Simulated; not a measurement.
`FB(F)O[SiH3]` + `CNC` → `CN(C)B(F)F` + `O[SiH3]`  (ligand exchange at a B–O bond)

Computed with an electronic-structure code on PBE0-D4/def2-TZVP structures; ΔE is electronic, products minus reactants. CCSD(T)/CBS is the MP2 limit (def2-TZVPP, def2-QZVPP) plus CCSD(T) − MP2 in def2-TZVPP, frozen cores. Functionals use def2-TZVPP. HSE06 is defined as in plane-wave codes. One conformer a species, not always the lowest.

`FB(F)O[SiH3]`:

Z-matrix (Å, degrees):
```
Si
O 1 1.661
H 1 1.483 2 109.6
H 1 1.483 2 109.6 3 121.0
H 1 1.479 2 106.3 3 -119.5
B 2 1.339 1 133.7 3 -60.4
F 6 1.328 2 121.9 1 -0.1
F 6 1.319 2 120.5 1 179.9
```

`CNC`:

Cartesian coordinates in Å:
```
C 1.050 -0.580 0.148
N -0.173 -0.032 0.688
C -0.928 0.718 -0.288
H 1.555 -1.183 0.906
H 1.725 0.237 -0.127
H 0.904 -1.203 -0.751
H -0.744 -0.775 1.067
H -0.360 1.604 -0.587
H -1.867 1.062 0.150
H -1.161 0.152 -1.207
```

`CN(C)B(F)F`:

Z-matrix (Å, degrees):
```
C
N 1 1.443
H 1 1.089 2 110.3
H 1 1.096 2 110.8 3 -120.2
H 1 1.096 2 110.8 3 120.2
C 2 1.443 1 114.7 3 -179.9
B 2 1.392 1 122.6 3 0.0
H 6 1.089 2 110.3 1 180.0
H 6 1.096 2 110.8 1 -59.8
H 6 1.096 2 110.8 1 59.8
F 7 1.333 2 121.6 1 -180.0
F 7 1.333 2 121.6 1 0.0
```

`O[SiH3]`:

```xyz
6

O     0.964    0.358   -0.765
Si   -0.374    0.002    0.129
H     1.785   -0.078   -0.535
H    -0.717   -1.445    0.052
H    -1.473    0.811   -0.445
H    -0.185    0.351    1.564
```

```json
{"level": "HSE06-D4", "ΔE (kJ/mol)": "4.9"}
{"level": "PBE0", "ΔE (kJ/mol)": "6.3"}
{"level": "r2SCANh", "ΔE (kJ/mol)": "7.9"}
{"level": "r2SCAN0", "ΔE (kJ/mol)": "8.6"}
{"level": "LC-ωPBE", "ΔE (kJ/mol)": "5.5"}
{"level": "CCSD(T)/def2-SVP", "ΔE (kJ/mol)": "14.7"}
{"level": "MP2/def2-TZVPP", "ΔE (kJ/mol)": "5.2"}
{"level": "SCS-MP2/def2-QZVPP", "ΔE (kJ/mol)": "8.5"}
```

Q: What does CCSD(T)/CBS give? (Best estimate.)

A: the program gave: +6.6 kJ/mol. The listed levels differ from it by -1.7, -0.3, 1.3, 2.0, -1.1, 8.1, -1.4, 1.9 kJ/mol.

Largest T1 diagnostic among the species: 0.012.

From BLYP to BHLYP (50 % exact exchange), in def2-TZVPP and without D4, ΔE moves by +3.1 kJ/mol. At CCSD(T), def2-SVP lies +8.1 kJ/mol from the extrapolated value and def2-TZVPP +1.0 kJ/mol. Leaving LDA and LC-ωPBE aside and taking each functional with its dispersion term where it has one, the values, not all of them listed here, spread over 9.5 kJ/mol, from PBE-D4 to BHLYP-D4. LDA lies −9.8 kJ/mol from PBE without D4.

CCSD(T)/CBS has its own doubt, a few kJ/mol and more with outer-core shells, so smaller differences from it don't rank the levels.

Wall times of runs on species here (6 to 12 atoms): PBE-D4/def2-TZVPP single point (4 runs), 1.1 to 3.1 s each on 2 to 4 threads; BHLYP-D4/def2-TZVPP single point (4 runs), 1 to 3.4 s each on 2 to 4 threads; HSE06-D4/def2-TZVPP single point, 2.1 s on 2 threads; LC-wPBE/def2-TZVPP single point, 3.1 s on 4 threads; PBE0-D4/def2-TZVP relaxation (4 runs), 6 to 98 s each on 2 to 4 threads; PBE0-D4/def2-TZVP vibrational analysis (4 runs), 22 s to 3.2 min each on 2 to 4 threads. The processor was Arm Neoverse V1 (where recorded). Some hosts were shared, so the times are rough. The program was a development build.
